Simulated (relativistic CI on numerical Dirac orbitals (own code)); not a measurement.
Cm54+: computed level list

Method of calculation: Dirac-Coulomb-Breit CI, orbitals from a KLI potential per configuration, QED by a radiative potential, unscaled Slater integrals (own radial code, finite nucleus).

CI space (outside the closed core [Ar] 3d10): 4s²4p⁶4d⁶, 4s²4p⁶4d⁵4f, 4s²4p⁵4d⁷, 4s²4p⁵4d⁶4f, 4s4p⁶4d⁷, 4s4p⁶4d⁶4f, 4s²4p⁶4d⁵5s, 4s²4p⁶4d⁴4f5s, 4s²4p⁶4d⁵5d, 4s4p⁶4d⁶5s, 4s²4p⁶4d⁵6s, 4p⁶4d⁸, 4p⁵4d⁹, 4p⁵4d⁸4f, 4s²4p⁶4d⁴5s², 4s²4p⁶4d³4f5s², 4s²4p⁵4d⁴4f5s², 4s4p⁶4d⁴4f5s². Double excitations out of closed p, d and f shells are left out; levels of such configurations are missing from the list, as are those of other unlisted configurations, and high levels can miss mixing partners.

The lowest level is 4s²4p⁶4d⁶ ³F4, with 42 % of that term; Hund's rules for 4s²4p⁶4d⁶ give ⁵D with J = 4, of which the calculation keeps J, while another term leads.

```
No.  Configuration  Term  J  E (cm⁻¹)   %  Next component (%)  Landé g  Lifetime (s)
  1      4s²4p⁶4d⁶    ³F  4         0  42               25 ⁵D    1.219              
  2      4s²4p⁶4d⁶    ³P  2     39138  36               22 ³D    1.236      5.19e+01
  3      4s²4p⁶4d⁶    ³P  0    140554  58               31 ¹S               1.18e-01
  4      4s²4p⁶4d⁶    ⁵D  3    532271  56               28 ³F    1.319      2.67e-07
  5      4s²4p⁶4d⁶    ⁵D  4    535077  46               23 ³H    1.186      3.05e-07
  6      4s²4p⁶4d⁶    ⁵D  1    558316  42               31 ³P    1.222      2.31e-07
  7      4s²4p⁶4d⁶    ³G  5    574482  62               38 ³H    1.129      1.38e-06
  8      4s²4p⁶4d⁶    ³H  6    574864  63               36 ¹I    1.098      2.47e-03
  9      4s²4p⁶4d⁶    ³F  2    610925  46               25 ³P    0.999      4.78e-07
 10      4s²4p⁶4d⁶    ³D  3    619167  33               25 ³G    1.066      8.02e-07
 11      4s²4p⁶4d⁶    ³P  0    658731  57               37 ¹S               3.34e-05
 12      4s²4p⁶4d⁶    ³P  1    688367  72               22 ³D    1.275      6.24e-07
 13      4s²4p⁶4d⁶    ¹G  4    689566  48               24 ³F    1.051      1.51e-05
 14      4s²4p⁶4d⁶    ¹D  2    695957  26               26 ³D    1.122      2.98e-06
 15      4s²4p⁶4d⁶    ³F  3    695965  58               36 ¹F    1.059      1.15e-06
 16      4s²4p⁶4d⁶    ⁵D  2   1093110  65               22 ³P    1.424      1.30e-07
 17      4s²4p⁶4d⁶    ⁵D  0   1108144  66               32 ¹S               1.16e-07
 18      4s²4p⁶4d⁶    ³H  4   1121502  42               34 ³F    1.106      1.67e-07
 19      4s²4p⁶4d⁶    ⁵D  3   1134070  36               18 ³D    1.202      1.75e-07
 20      4s²4p⁶4d⁶    ³H  5   1142458  62               38 ³G    1.088      2.81e-07
 21      4s²4p⁶4d⁶    ¹I  6   1158882  63               36 ³H    1.052      4.88e-07
 22      4s²4p⁶4d⁶    ³F  3   1176934  43               35 ³G    0.989      2.53e-07
 23      4s²4p⁶4d⁶    ³D  1   1182370  51               38 ³P    0.978      2.06e-07
 24      4s²4p⁶4d⁶    ¹G  4   1195794  48               38 ³G    1.039      3.47e-07
 25      4s²4p⁶4d⁶    ³F  2   1202716  35               30 ³P    1.048      3.05e-07
 26      4s²4p⁶4d⁶    ³F  2   1264445  63               23 ³P    0.910      1.93e-07
 27      4s²4p⁶4d⁶    ³F  4   1283463  62               33 ¹G    1.157      3.17e-07
 28      4s²4p⁶4d⁶    ¹D  2   1365769  73               11 ³P    1.027      3.64e-07
 29      4s²4p⁶4d⁶    ¹S  0   1458120  78               21 ³P               2.71e-07
 30      4s²4p⁶4d⁶    ³P  1   1691335  58               42 ⁵D    1.493      8.32e-08
```

Energies count from the lowest computed level; lifetimes are radiative, by E1, M1, E2, M2, E3 decay to levels of this space only.

The mean weight of the leading LS term, summed over parents, in these 30 levels is 53 %, and that of the leading jj configuration (from the same eigenvectors) 98 %, so jj coupling describes them better and the LS labels are nominal.

At this charge energies of transitions that change n are usually good to better than 1 %, and those within a shell (Δn = 0) to a few per cent.

LS names give the leading component of a level, which can be under half, so a name can repeat, a term be missing and a line seem to break the LS rules.

The run behind this took 11 s of wall time on one thread of Intel Xeon Platinum 8375C (Ice Lake). The host was shared, so the time is rough.
